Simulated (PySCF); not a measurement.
# Atomic charges against the basis set

Species: C3H9BO.
Geometry (PBE0-D3(BJ)/def2-SVP, Å), atoms numbered from 1 in this order:
```xyz
14
C3H9BO angstrom
B      2.527   -0.237   -0.015
C      1.186    0.485    0.300
C     -0.099   -0.193   -0.114
O     -1.188    0.598    0.263
C     -2.419    0.042   -0.074
H      2.568   -1.315   -0.569
H      3.572    0.285    0.302
H      1.238    1.502   -0.137
H      1.171    0.690    1.390
H     -0.169   -1.199    0.353
H     -0.105   -0.363   -1.212
H     -3.208    0.730    0.261
H     -2.524   -0.106   -1.168
H     -2.581   -0.940    0.414
```

PBE0 throughout (PySCF), one geometry, spherical d and f functions. The structure is a single PBE0-D3(BJ)/def2-SVP conformer in the gas phase; no vibrational or solvent corrections. Atoms taken as equivalent share a column and are averaged. The first 7 of 9 kinds of atom are listed.

Mulliken charges (e):

```json
{"basis": "STO-3G", "functions": "34", "B1": "+0.181", "C2": "-0.256", "C3": "-0.034", "O4": "-0.219", "C5": "-0.127", "H6/H7": "-0.046", "H8/H9": "+0.095"}
{"basis": "6-31G", "functions": "63", "B1": "+0.217", "C2": "-0.523", "C3": "-0.041", "O4": "-0.530", "C5": "-0.225", "H6/H7": "-0.038", "H8/H9": "+0.203"}
{"basis": "pcSseg-0", "functions": "63", "B1": "+0.258", "C2": "-0.858", "C3": "-0.058", "O4": "-0.685", "C5": "-0.296", "H6/H7": "+0.019", "H8/H9": "+0.274"}
{"basis": "6-31G*", "functions": "88", "B1": "+0.111", "C2": "-0.489", "C3": "-0.043", "O4": "-0.472", "C5": "-0.257", "H6/H7": "-0.010", "H8/H9": "+0.201"}
{"basis": "cc-pVDZ", "functions": "115", "B1": "+0.025", "C2": "-0.094", "C3": "+0.109", "O4": "-0.326", "C5": "+0.069", "H6/H7": "-0.022", "H8/H9": "+0.061"}
{"basis": "def2-SVP", "functions": "115", "B1": "+0.053", "C2": "-0.149", "C3": "+0.165", "O4": "-0.407", "C5": "+0.119", "H6/H7": "-0.022", "H8/H9": "+0.073"}
{"basis": "6-311+G(2d,p)", "functions": "189", "B1": "+0.043", "C2": "-0.339", "C3": "-0.181", "O4": "-0.321", "C5": "-0.213", "H6/H7": "+0.004", "H8/H9": "+0.175"}
{"basis": "aug-cc-pVDZ", "functions": "196", "B1": "-1.162", "C2": "+0.638", "C3": "+0.779", "O4": "-0.557", "C5": "+0.720", "H6/H7": "+0.609", "H8/H9": "-0.279"}
{"basis": "def2-TZVP", "functions": "209", "B1": "-0.060", "C2": "-0.230", "C3": "-0.052", "O4": "-0.263", "C5": "-0.219", "H6/H7": "+0.018", "H8/H9": "+0.133"}
{"basis": "IGLO-III", "functions": "265", "B1": "+0.217", "C2": "-0.389", "C3": "-0.036", "O4": "-0.262", "C5": "-0.231", "H6/H7": "-0.051", "H8/H9": "+0.133"}
{"basis": "cc-pVTZ", "functions": "276", "B1": "-0.056", "C2": "-0.191", "C3": "+0.062", "O4": "-0.256", "C5": "-0.106", "H6/H7": "+0.017", "H8/H9": "+0.100"}
{"basis": "pcSseg-2", "functions": "306", "B1": "+0.226", "C2": "-0.195", "C3": "+0.215", "O4": "-0.413", "C5": "+0.129", "H6/H7": "-0.068", "H8/H9": "+0.049"}
```

IAO charges (e):

```json
{"basis": "STO-3G", "functions": "34", "B1": "+0.105", "C2": "-0.409", "C3": "-0.118", "O4": "-0.220", "C5": "-0.261", "H6/H7": "+0.001", "H8/H9": "+0.159"}
{"basis": "6-31G", "functions": "63", "B1": "+0.064", "C2": "-0.418", "C3": "-0.062", "O4": "-0.362", "C5": "-0.237", "H6/H7": "+0.010", "H8/H9": "+0.177"}
{"basis": "pcSseg-0", "functions": "63", "B1": "+0.059", "C2": "-0.420", "C3": "-0.055", "O4": "-0.361", "C5": "-0.217", "H6/H7": "+0.009", "H8/H9": "+0.178"}
{"basis": "6-31G*", "functions": "88", "B1": "+0.084", "C2": "-0.415", "C3": "-0.029", "O4": "-0.377", "C5": "-0.195", "H6/H7": "+0.003", "H8/H9": "+0.168"}
{"basis": "cc-pVDZ", "functions": "115", "B1": "+0.069", "C2": "-0.411", "C3": "-0.028", "O4": "-0.375", "C5": "-0.194", "H6/H7": "+0.007", "H8/H9": "+0.168"}
{"basis": "def2-SVP", "functions": "115", "B1": "+0.076", "C2": "-0.406", "C3": "-0.023", "O4": "-0.375", "C5": "-0.185", "H6/H7": "+0.003", "H8/H9": "+0.167"}
{"basis": "6-311+G(2d,p)", "functions": "189", "B1": "+0.072", "C2": "-0.420", "C3": "-0.033", "O4": "-0.393", "C5": "-0.203", "H6/H7": "+0.007", "H8/H9": "+0.173"}
{"basis": "aug-cc-pVDZ", "functions": "196", "B1": "+0.070", "C2": "-0.417", "C3": "-0.032", "O4": "-0.391", "C5": "-0.201", "H6/H7": "+0.008", "H8/H9": "+0.172"}
{"basis": "def2-TZVP", "functions": "209", "B1": "+0.072", "C2": "-0.421", "C3": "-0.031", "O4": "-0.391", "C5": "-0.200", "H6/H7": "+0.007", "H8/H9": "+0.173"}
{"basis": "IGLO-III", "functions": "265", "B1": "+0.071", "C2": "-0.421", "C3": "-0.033", "O4": "-0.393", "C5": "-0.203", "H6/H7": "+0.008", "H8/H9": "+0.174"}
{"basis": "cc-pVTZ", "functions": "276", "B1": "+0.071", "C2": "-0.421", "C3": "-0.032", "O4": "-0.388", "C5": "-0.202", "H6/H7": "+0.007", "H8/H9": "+0.173"}
{"basis": "pcSseg-2", "functions": "306", "B1": "+0.073", "C2": "-0.421", "C3": "-0.031", "O4": "-0.392", "C5": "-0.201", "H6/H7": "+0.007", "H8/H9": "+0.173"}
```

Hirshfeld charges (e):

```json
{"basis": "STO-3G", "functions": "34", "B1": "+0.179", "C2": "-0.073", "C3": "+0.059", "O4": "-0.152", "C5": "+0.033", "H6/H7": "-0.071", "H8/H9": "+0.030"}
{"basis": "6-31G", "functions": "63", "B1": "+0.157", "C2": "-0.120", "C3": "+0.017", "O4": "-0.170", "C5": "-0.024", "H6/H7": "-0.061", "H8/H9": "+0.053"}
{"basis": "pcSseg-0", "functions": "63", "B1": "+0.162", "C2": "-0.125", "C3": "+0.015", "O4": "-0.146", "C5": "-0.031", "H6/H7": "-0.062", "H8/H9": "+0.052"}
{"basis": "6-31G*", "functions": "88", "B1": "+0.159", "C2": "-0.123", "C3": "+0.013", "O4": "-0.155", "C5": "-0.026", "H6/H7": "-0.061", "H8/H9": "+0.052"}
{"basis": "cc-pVDZ", "functions": "115", "B1": "+0.162", "C2": "-0.138", "C3": "+0.005", "O4": "-0.127", "C5": "-0.039", "H6/H7": "-0.062", "H8/H9": "+0.053"}
{"basis": "def2-SVP", "functions": "115", "B1": "+0.164", "C2": "-0.141", "C3": "+0.006", "O4": "-0.135", "C5": "-0.040", "H6/H7": "-0.062", "H8/H9": "+0.054"}
{"basis": "6-311+G(2d,p)", "functions": "189", "B1": "+0.168", "C2": "-0.148", "C3": "-0.003", "O4": "-0.150", "C5": "-0.041", "H6/H7": "-0.059", "H8/H9": "+0.055"}
{"basis": "aug-cc-pVDZ", "functions": "196", "B1": "+0.164", "C2": "-0.152", "C3": "-0.006", "O4": "-0.144", "C5": "-0.048", "H6/H7": "-0.057", "H8/H9": "+0.057"}
{"basis": "def2-TZVP", "functions": "209", "B1": "+0.164", "C2": "-0.148", "C3": "-0.004", "O4": "-0.142", "C5": "-0.045", "H6/H7": "-0.059", "H8/H9": "+0.056"}
{"basis": "IGLO-III", "functions": "265", "B1": "+0.164", "C2": "-0.151", "C3": "-0.007", "O4": "-0.144", "C5": "-0.048", "H6/H7": "-0.057", "H8/H9": "+0.056"}
{"basis": "cc-pVTZ", "functions": "276", "B1": "+0.163", "C2": "-0.147", "C3": "-0.003", "O4": "-0.137", "C5": "-0.046", "H6/H7": "-0.059", "H8/H9": "+0.056"}
{"basis": "pcSseg-2", "functions": "306", "B1": "+0.165", "C2": "-0.151", "C3": "-0.007", "O4": "-0.143", "C5": "-0.049", "H6/H7": "-0.058", "H8/H9": "+0.056"}
```

ESP-fitted charges (e):

| basis | functions | B1 | C2 | C3 | O4 | C5 | H6/H7 | H8/H9 |
| --- | --- | --- | --- | --- | --- | --- | --- | --- |
| STO-3G | 34 | +0.428 | -0.346 | +0.268 | -0.225 | -0.302 | -0.161 | +0.085 |
| 6-31G | 63 | +0.459 | -0.380 | +0.464 | -0.473 | -0.084 | -0.180 | +0.098 |
| pcSseg-0 | 63 | +0.524 | -0.478 | +0.500 | -0.453 | -0.198 | -0.193 | +0.114 |
| 6-31G* | 88 | +0.426 | -0.287 | +0.336 | -0.349 | -0.177 | -0.172 | +0.077 |
| cc-pVDZ | 115 | +0.379 | -0.236 | +0.346 | -0.341 | -0.140 | -0.159 | +0.063 |
| def2-SVP | 115 | +0.395 | -0.264 | +0.391 | -0.377 | -0.114 | -0.164 | +0.068 |
| 6-311+G(2d,p) | 189 | +0.456 | -0.347 | +0.376 | -0.337 | -0.260 | -0.180 | +0.086 |
| aug-cc-pVDZ | 196 | +0.462 | -0.346 | +0.378 | -0.330 | -0.243 | -0.182 | +0.083 |
| def2-TZVP | 209 | +0.450 | -0.325 | +0.383 | -0.332 | -0.231 | -0.180 | +0.079 |
| IGLO-III | 265 | +0.453 | -0.328 | +0.370 | -0.336 | -0.230 | -0.180 | +0.080 |
| cc-pVTZ | 276 | +0.436 | -0.312 | +0.364 | -0.325 | -0.224 | -0.175 | +0.077 |
| pcSseg-2 | 306 | +0.463 | -0.343 | +0.394 | -0.345 | -0.222 | -0.183 | +0.082 |

Some averages cover members that differ in this geometry, most widely: H6/H7, Mulliken in aug-cc-pVDZ +0.587 to +0.631 e.

Q: Which scheme is steadiest as the basis changes?

A: Largest range over the bases for any column: Hirshfeld 0.08 e, IAO 0.17 e, ESP-fitted 0.25 e, Mulliken 1.50 e. Hirshfeld charges move least and Mulliken charges most, counted in e. Without the minimal STO-3G basis the ranges are Hirshfeld 0.04, IAO 0.05, ESP-fitted 0.24, Mulliken 1.50 e.

Q: How much do the charges still move between the two largest bases, cc-pVTZ and pcSseg-2?

A: At most, over all atoms: Mulliken 0.282 e, IAO 0.004 e, Hirshfeld 0.006 e, ESP-fitted 0.031 e.

Q: What do the same runs give for the total energy, the frontier levels and the dipole moment?

A: 
| basis | energy (Eh) | HOMO (eV) | LUMO (eV) | μ (D) |
| --- | --- | --- | --- | --- |
| STO-3G | -216.7581 | -4.00 | 1.59 | 0.66 |
| 6-31G | -219.4274 | -7.10 | -1.05 | 1.11 |
| pcSseg-0 | -218.9863 | -7.16 | -1.36 | 1.22 |
| 6-31G* | -219.4912 | -7.14 | -1.01 | 0.84 |
| cc-pVDZ | -219.5061 | -7.20 | -1.25 | 0.83 |
| def2-SVP | -219.3358 | -7.28 | -1.28 | 0.91 |
| 6-311+G(2d,p) | -219.5619 | -7.44 | -1.41 | 0.87 |
| aug-cc-pVDZ | -219.5224 | -7.43 | -1.41 | 0.84 |
| def2-TZVP | -219.5791 | -7.43 | -1.37 | 0.84 |
| IGLO-III | -219.5860 | -7.44 | -1.40 | 0.84 |
| cc-pVTZ | -219.5740 | -7.39 | -1.35 | 0.83 |
| pcSseg-2 | -219.5812 | -7.46 | -1.40 | 0.86 |

The dipole is fixed by the density alone, so its range of 0.56 D shows that the density itself changes with the basis, not only its division among atoms.

Timing: 12 timed runs behind this (inputs of 14 atoms) took 2.7 to 54 s of wall time each (median 18 s), on one thread of Arm Neoverse V1. Of these: PBE0/STO-3G NMR shielding, 2.7 s; PBE0/6-31G NMR shielding, 5.2 s; PBE0/def2-SVP NMR shielding, 10 s; PBE0/aug-cc-pVDZ NMR shielding, 28 s; PBE0/cc-pVTZ NMR shielding, 45 s; PBE0/pcSseg-2 NMR shielding, 54 s. Each time covers all that its run computed. The hosts were shared with other jobs, which can slow a run.
